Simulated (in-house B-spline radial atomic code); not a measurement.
Ionisation energies along the 87-electron series, configuration 1s2 2s2 2p6 3s2 3p6 3d10 4s2 4p6 4d10 4f14 5s2 5p6 5d10 5f5/2(5) 6s2 6p1/2(2), as differences of self-consistent energies. Dirac energy differences include first-order Breit, QED and recoil terms. NIST's values go from ground level to ground level; the uncertainty of those that are theory runs from under 0.1 % in few-electron ions to several per cent in heavy many-electron ones. Computed with an all-electron radial atomic-structure program (B-spline basis): Dirac-Hartree-Fock, jj configuration that fills j = l - 1/2 first, finite nuclei.

A number in brackets counts the electrons of a j subshell.

| ion | configuration after | ionisation energy (eV) | IE/(q+1)² (eV) | -ε less Coulomb ΔSCF (eV) | Breit and QED recoil part (eV) | tabulated value (eV) | tabulated kind | computed minus tabulated (eV) |
| --- | --- | --- | --- | --- | --- | --- | --- | --- |
| Cm9+ | [Xe] 4f14 5d10 5f5/2(4) 6s2 6p1/2(2) | 134.42 | 1.3442 | 1.4482 | 0.12338 | 144 | tabulated theory | -9.58 |
| Bk10+ | [Xe] 4f14 5d10 5f5/2(4) 6s2 6p1/2(2) | 158.53 | 1.3102 | 1.4607 | 0.12921 | 171 | tabulated theory | -12.47 |
| Cf11+ | [Xe] 4f14 5d10 5f5/2(4) 6s2 6p1/2(2) | ? | ? | ? | ? | ? | tabulated theory | ? |
| Es12+ | [Xe] 4f14 5d10 5f5/2(4) 6s2 6p1/2(2) | ? | ? | ? | ? | ? | tabulated theory | ? |
| Fm13+ | [Xe] 4f14 5d10 5f5/2(5) 6s2 6p1/2(1) | 246.01 | 1.2552 | - | -0.49076 | 257 | tabulated theory | -10.99 |

Problem. Fill in the row of Cf11+.

Solution. ionisation energy (eV): 184.03; IE/(q+1)² (eV): 1.278; -ε less Coulomb ΔSCF (eV): 1.4736; Breit and QED recoil part (eV): 0.13369; tabulated value (eV): 201; computed minus tabulated (eV): -16.97.

Problem. Fill in the row of Es12+.

Solution. ionisation energy (eV): 210.86; IE/(q+1)² (eV): 1.2477; -ε less Coulomb ΔSCF (eV): 1.4865; Breit and QED recoil part (eV): 0.13692; tabulated value (eV): 231; computed minus tabulated (eV): -20.14.

Run times: 10 timed runs behind this needed 1 to 1.8 s of wall time each (median 1.5 s), on one thread (processor not recorded).
